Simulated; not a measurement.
Sm II, configuration [Xe] 4f6 6s1 (the NIST ground configuration).

Calculated with a radial shooting solver on a logarithmic mesh with Libxc functionals: scalar-relativistic Kohn-Sham, r2SCAN, spin-polarised, spherical densities, finite nucleus; open shells are filled with parallel spins first (spin-orbit coupling, left out, can overturn this in heavy ions); meta-GGA in the generalised Kohn-Sham scheme; Fermi nuclear charge, rms radius 5.0819 fm.

Energy parts (eV):
total: -283753.05
kinetic: 303294.69
electron-nucleus: -690418.21
Hartree: 109791.47
exchange-correlation: -6421.01

Orbitals (lengths in bohr, moments of r in powers of bohr; r(max) is where P^2 peaks; r(90%) holds 90 % of the orbital's charge):
| orbital | occ. | eigenvalue (eV) | r(90%) | r(max) | <r^4> |
|---|---|---|---|---|---|
| 1s up | 1 | -46750.24 | 0.0411 | 0.01449 | 1.319e-06 |
| 1s down | 1 | -46750.23 | 0.0411 | 0.01449 | 1.319e-06 |
| 2s up | 1 | -7664.346 | 0.150 | 0.08211 | 0.0002122 |
| 2s down | 1 | -7664.366 | 0.150 | 0.08211 | 0.0002122 |
| 2p up | 3 | -6834.155 | 0.139 | 0.06636 | 0.0001576 |
| 2p down | 3 | -6834.159 | 0.139 | 0.06636 | 0.0001575 |
| 3s up | 1 | -1691.794 | 0.373 | 0.2334 | 0.008300 |
| 3s down | 1 | -1689.456 | 0.373 | 0.2333 | 0.008269 |
| 3p up | 3 | -1430.854 | 0.379 | 0.2289 | 0.008707 |
| 3p down | 3 | -1428.510 | 0.378 | 0.2287 | 0.008666 |
| 3d up | 5 | -1077.433 | 0.360 | 0.1880 | 0.007064 |
| 3d down | 5 | -1075.599 | 0.360 | 0.1879 | 0.007014 |
| 4s up | 1 | -346.4419 | 0.832 | 0.5398 | 0.2090 |
| 4s down | 1 | -340.3790 | 0.832 | 0.5394 | 0.2086 |
| 4p up | 3 | -260.3151 | 0.892 | 0.5633 | 0.2745 |
| 4p down | 3 | -254.1707 | 0.891 | 0.5627 | 0.2743 |
| 4d up | 5 | -139.0348 | 1.01 | 0.5882 | 0.4474 |
| 4d down | 5 | -132.7704 | 1.01 | 0.5874 | 0.4528 |
| 4f up | 6 | -9.8892 | 1.71 | 0.6138 | 5.616 |
| 4f down | 0 | -4.3394 | 2.02 | 0.6172 | 21.44 |
| 5s up | 1 | -51.7193 | 2.02 | 1.257 | 7.281 |
| 5s down | 1 | -48.4095 | 2.08 | 1.277 | 8.123 |
| 5p up | 3 | -30.8590 | 2.41 | 1.423 | 14.72 |
| 5p down | 3 | -28.4553 | 2.47 | 1.454 | 16.02 |
| 5d up | 0 | -7.4337 | 4.50 | 2.063 | 170.2 |
| 6s up | 1 | -8.9161 | 5.59 | 3.467 | 418.4 |
| 6p up | 0 | -5.5202 | 6.83 | 4.171 | 935.8 |

The highest occupied level is 6s up at -8.916 eV. For comparison, the ionisation energy in NIST's Atomic Spectra Database is 11.08 eV (semi-empirical). In exact Kohn-Sham theory the highest level is minus the ionisation energy, but local and semilocal functionals leave it too shallow, through self-interaction and a potential that decays too fast; potentials with the right tail come closer. The spin density at the nucleus is 32.70 e/bohr^3 (1s 0.17, 2s -0.19, 3s -12.91, 4s 0.06, 5s 19.55, 6s 26.02). The electron density at the nucleus is 5.565e+05 e/bohr^3 (large components only). Spin moment in Bohr magnetons: 7.

The run behind this took 0.37 s of wall time on one thread of Arm Neoverse N1. The host was shared with other jobs.
